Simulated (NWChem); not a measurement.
System: InNH4F2; SMILES of its parts N.[F][InH][F]

Parts of the log:

```
             Northwest Computational Chemistry Package (NWChem) 7.3.0
             --------------------------------------------------------

 CS  symmetry detected

                             Geometry "geometry" -> ""
                             -------------------------

 Output coordinates in angstroms (scale by  1.889725989 to convert to a.u.)

  No.       Tag          Charge          X              Y              Z
 ---- ---------------- ---------- -------------- -------------- --------------
    1 In                  49.0000    -0.32654849    -0.26879651     0.00000000
    2 H                    1.0000    -1.08387518    -1.79465925     0.00000000
    3 F                    9.0000    -0.20549696     0.89755929     1.59516400
    4 F                    9.0000    -0.20549696     0.89755929    -1.59516400
    5 N                    7.0000     1.98041189    -0.15513698     0.00000000
    6 H                    1.0000     2.14968708     0.42086579    -0.82736200
    7 H                    1.0000     2.62143916    -0.94615182     0.00000000
    8 H                    1.0000     2.14968708     0.42086579     0.82736200

 Effective nuclear repulsion energy (a.u.)     419.0888294482

      Symmetry information
      --------------------

 Group name             Cs
 Group number              2
 Group order               2
 No. of unique centers     6

                                 NWChem DFT Module
                                 -----------------

 Summary of "ao basis" -> "ao basis" (spherical)
 ------------------------------------------------------------------------------
       Tag                 Description            Shells   Functions and Types
 ---------------- ------------------------------  ------  ---------------------
 In                         def2-svp                10       26   4s4p2d
 H                          def2-svp                 3        5   2s1p
 F                          def2-svp                 6       14   3s2p1d
 N                          def2-svp                 6       14   3s2p1d

      Symmetry analysis of basis
      --------------------------

        a'         55
        a"         33

            General Information
            -------------------
          SCF calculation type: DFT
          Wavefunction type:  closed shell.
          No. of atoms     :     8
          No. of electrons :    50
           Alpha electrons :    25
            Beta electrons :    25
          Charge           :     0
          Spin multiplicity:     1
          Use of symmetry is: on ; symmetry adaption is: on
          Maximum number of iterations: 150
          AO basis - number of functions:    88
                     number of shells:    40
          Convergence on energy requested:  1.00D-06
          Convergence on density requested:  1.00D-05
          Convergence on gradient requested:  5.00D-04

              XC Information
              --------------
                         MN15 Method XC Functional
                     Hartree-Fock (Exact) Exchange  0.440
                          MN15 Exchange Functional  1.000
                        MN15 Correlation Potential  1.000

             Grid Information
             ----------------
          Grid used for XC integration:  medium
          Radial quadrature: Mura-Knowles
          Angular quadrature: Lebedev.
          Tag              B.-S. Rad. Rad. Pts. Rad. Cut. Ang. Pts.
          ---              ---------- --------- --------- ---------
          In                  1.55      123          10.0       590
          H                   0.35       45          11.0       434
          F                   0.50       49          10.0       434
          N                   0.65       49          10.0       434
          Grid pruning is: on
          Number of quadrature shells:   356
          Spatial weights used:  Erf1

      Superposition of Atomic Density Guess
      -------------------------------------

 Sum of atomic energies:        -472.87662225

      Non-variational initial energy
      ------------------------------

 Total energy =    -444.457770
 1-e energy   =   -1116.707295
 2-e energy   =     457.349602
 HOMO         =      -0.391469
 LUMO         =      -0.021835

      Symmetry analysis of molecular orbitals - initial
      -------------------------------------------------

  Numbering of irreducible representations:

     1 a'          2 a"

  Orbital symmetries:

     1 a'          2 a"          3 a'          4 a'          5 a'
     6 a"          7 a'          8 a'          9 a"         10 a'
    11 a'         12 a"         13 a'         14 a'         15 a"
    16 a'         17 a"         18 a'         19 a"         20 a'
    21 a'         22 a"         23 a"         24 a'         25 a'
    26 a'         27 a'         28 a"         29 a'         30 a'
    31 a'         32 a"         33 a'         34 a'         35 a'

     ---------------------------------------------
      Total Density - Mulliken Population Analysis
     ---------------------------------------------

    Atom       Charge   Shell Charges
 -----------   ------   -------------------------------------------------------
    1 In  21    19.64   2.59 -0.60  0.66  0.32  3.23  2.76  0.48  0.12  9.72  0.35
    2 H    1     1.04   0.59  0.44  0.01
    3 F    9     9.79   1.99  1.16  0.81  3.59  2.24  0.00
    4 F    9     9.79   1.99  1.16  0.81  3.59  2.24  0.00
    5 N    7     7.48   1.99  1.00  0.42  2.46  1.59  0.01
    6 H    1     0.76   0.59  0.13  0.04
    7 H    1     0.75   0.58  0.12  0.04
    8 H    1     0.76   0.59  0.13  0.04

   convergence    iter        energy       DeltaE   RMS-Dens  Diis-err
 ---------------- ----- ----------------- --------- --------- ---------
 d= 0,ls=0.0,diis     1   -446.0244772494 -6.61D+02  2.11D-02  1.54D+00
 d= 0,ls=0.0,diis     2   -445.8940879806  1.30D-01  1.17D-02  3.40D+00
 d= 0,ls=0.0,diis     3   -446.1771711097 -2.83D-01  1.62D-03  3.61D-02
 d= 0,ls=0.0,diis     4   -446.1799730504 -2.80D-03  4.78D-04  2.79D-03
 d= 0,ls=0.0,diis     5   -446.1802314116 -2.58D-04  1.17D-04  3.49D-04
  Resetting Diis
 d= 0,ls=0.0,diis     6   -446.1802674475 -3.60D-05  3.87D-05  1.34D-05
 d= 0,ls=0.0,diis     7   -446.1802689641 -1.52D-06  8.21D-06  2.76D-07
 d= 0,ls=0.0,diis     8   -446.1802689983 -3.42D-08  3.13D-06  1.51D-07

         Total DFT energy =     -446.180268998329
      One electron energy =    -1120.317528244118
           Coulomb energy =      504.666432440271
    Exchange-Corr. energy =      -45.429096906518
 Nuclear repulsion energy =      214.899923712036

 Numeric. integr. density =       49.999969953671

                  Occupations of the irreducible representations
                  ----------------------------------------------

                     irrep           alpha         beta
                     --------     --------     --------
                     a'               16.0         16.0
                     a"                9.0          9.0

                       DFT Final Molecular Orbital Analysis
                       ------------------------------------

 Vector   23  Occ=2.000000D+00  E=-3.672975D-01  Symmetry=a'
              MO Center=  1.7D-01,  6.8D-01, -2.9D-14, r^2= 3.4D+00
   Bfn.  Coefficient  Atom+Function         Bfn.  Coefficient  Atom+Function
  ----- ------------  ---------------      ----- ------------  ---------------
    35      0.345009  3 F  px                49      0.345009  4 F  px
    63      0.249805  5 N  px                38     -0.242112  3 F  px
    52     -0.242112  4 F  px                36     -0.237883  3 F  py
    50     -0.237883  4 F  py                62      0.205380  5 N  s
    66     -0.192892  5 N  px                39      0.164304  3 F  py

 Vector   24  Occ=2.000000D+00  E=-3.625587D-01  Symmetry=a"
              MO Center= -2.1D-01,  8.6D-01,  3.3D-14, r^2= 3.0D+00
   Bfn.  Coefficient  Atom+Function         Bfn.  Coefficient  Atom+Function
  ----- ------------  ---------------      ----- ------------  ---------------
    37      0.418889  3 F  pz                51      0.418889  4 F  pz
    40     -0.294661  3 F  pz                54     -0.294661  4 F  pz
    36     -0.210019  3 F  py                50      0.210019  4 F  py
    39      0.157258  3 F  py                53     -0.157258  4 F  py
    18     -0.141538  1 In d -1              16     -0.071607  1 In pz

 Vector   25  Occ=2.000000D+00  E=-3.447475D-01  Symmetry=a'
              MO Center= -4.8D-01, -2.6D-01,  3.8D-15, r^2= 3.8D+00
   Bfn.  Coefficient  Atom+Function         Bfn.  Coefficient  Atom+Function
  ----- ------------  ---------------      ----- ------------  ---------------
    36     -0.303620  3 F  py                50     -0.303620  4 F  py
    27      0.297338  2 H  s                 28      0.252463  2 H  s
    39      0.209691  3 F  py                53      0.209691  4 F  py
    12     -0.180574  1 In py                19      0.162373  1 In d  0
    35     -0.158971  3 F  px                49     -0.158971  4 F  px

 Vector   26  Occ=0.000000D+00  E= 1.500001D-02  Symmetry=a'
              MO Center= -5.3D-01, -2.4D-01, -4.9D-17, r^2= 4.3D+00
   Bfn.  Coefficient  Atom+Function         Bfn.  Coefficient  Atom+Function
  ----- ------------  ---------------      ----- ------------  ---------------
     4      0.755559  1 In s                  3      0.611742  1 In s
    28     -0.614587  2 H  s                 62     -0.435319  5 N  s
     1     -0.362886  1 In s                 27     -0.283090  2 H  s
    80      0.232565  7 H  s                 34     -0.208613  3 F  s
    48     -0.208613  4 F  s                 37     -0.167332  3 F  pz

 Vector   27  Occ=0.000000D+00  E= 3.181738D-02  Symmetry=a'
              MO Center=  2.5D-01, -6.0D-01, -7.9D-15, r^2= 6.0D+00
   Bfn.  Coefficient  Atom+Function         Bfn.  Coefficient  Atom+Function
  ----- ------------  ---------------      ----- ------------  ---------------
    62     -0.658061  5 N  s                 14      0.638962  1 In px
    11      0.344131  1 In px                80      0.339267  7 H  s
     4      0.279772  1 In s                 15     -0.260426  1 In py
    61     -0.223395  5 N  s                 12     -0.214372  1 In py
    35      0.113414  3 F  px                49      0.113414  4 F  px

 Vector   28  Occ=0.000000D+00  E= 6.842437D-02  Symmetry=a"
              MO Center= -4.2D-01, -6.1D-01,  7.5D-15, r^2= 5.5D+00
   Bfn.  Coefficient  Atom+Function         Bfn.  Coefficient  Atom+Function
  ----- ------------  ---------------      ----- ------------  ---------------
    16      0.861395  1 In pz                13      0.331745  1 In pz
    34     -0.216869  3 F  s                 48      0.216869  4 F  s
    23     -0.194385  1 In d -1              18      0.167668  1 In d -1
    36     -0.132696  3 F  py                50      0.132696  4 F  py
    75      0.113065  6 H  s                 85     -0.113065  8 H  s

     ---------------------------------------------
      Total Density - Mulliken Population Analysis
     ---------------------------------------------

    Atom       Charge   Shell Charges
 -----------   ------   -------------------------------------------------------
    1 In  21    20.25   2.59 -0.60  0.80  0.17  3.23  2.75  0.94  0.18  9.62  0.59
    2 H    1     1.09   0.68  0.41  0.01
    3 F    9     9.46   1.99  1.07  0.87  3.36  2.16  0.00
    4 F    9     9.46   1.99  1.07  0.87  3.36  2.16  0.00
    5 N    7     7.22   1.98  0.97  0.41  2.49  1.35  0.01
    6 H    1     0.83   0.69  0.10  0.04
    7 H    1     0.85   0.70  0.10  0.04
    8 H    1     0.83   0.69  0.10  0.04

     -------------------------------------------
      Total Density - Lowdin Population Analysis
     -------------------------------------------

    Atom       Charge   Shell Charges
 -----------   ------   -------------------------------------------------------
    1 In  21    20.54   1.37  0.54  0.60  0.36  3.04  2.81  1.02  0.38  9.36  1.07
    2 H    1     1.10   0.59  0.49  0.03
    3 F    9     9.35   1.97  1.00  0.83  3.25  2.30  0.00
    4 F    9     9.35   1.97  1.00  0.83  3.25  2.30  0.00
    5 N    7     6.96   1.97  0.68  0.42  2.24  1.63  0.03
    6 H    1     0.90   0.58  0.20  0.12
    7 H    1     0.91   0.59  0.20  0.12
    8 H    1     0.90   0.58  0.20  0.12

     Multipole analysis of the density
     ---------------------------------

     L   x y z        total         alpha         beta         nuclear
     -   - - -        -----         -----         ----         -------
     0   0 0 0     -0.000000    -25.000000    -25.000000     50.000000

     1   1 0 0      1.703444     -7.787499     -7.787499     17.278441
     1   0 1 0     -1.212234     -7.717441     -7.717441     14.222649
     1   0 0 1     -0.000000     -0.000000     -0.000000      0.000000

     2   2 0 0    -20.131864    -95.312042    -95.312042    170.492219
     2   1 1 0     -0.479520      3.961642      3.961642     -8.402803
     2   1 0 1      0.000000      0.000000      0.000000      0.000000
     2   0 2 0    -31.497172    -52.632403    -52.632403     73.767634
     2   0 1 1      0.000000      0.000000      0.000000      0.000000
     2   0 0 2    -35.721965   -102.086183   -102.086183    168.450400
```

Level: MN15/def2-SVP with def2 effective core potentials on In. Structure relaxed at the PBE0/def2-SVP level. def2 effective core potentials on In; no spin-orbit coupling.

Problem. Write an input that gives this output.

Solution. Several could match; the one computed here: the input that was run:
```
start job
memory heap 200 mb stack 900 mb global 1100 mb
geometry units angstroms noautoz
  In    -0.372425    -0.190439     0.000000
  H     -1.243251    -1.654496     0.000000
  F     -0.163298     0.963383    -1.595164
  F     -0.163298     0.963383     1.595164
  N      1.936513    -0.252002     0.000000
  H      2.148969     0.309510     0.827362
  H      2.515727    -1.089338     0.000000
  H      2.148969     0.309510    -0.827362
end
basis spherical
  * library def2-svp
end
ecp
  In library def2-ecp
end
dft
  xc mn15
  iterations 150
  mulliken
end
task dft energy
```
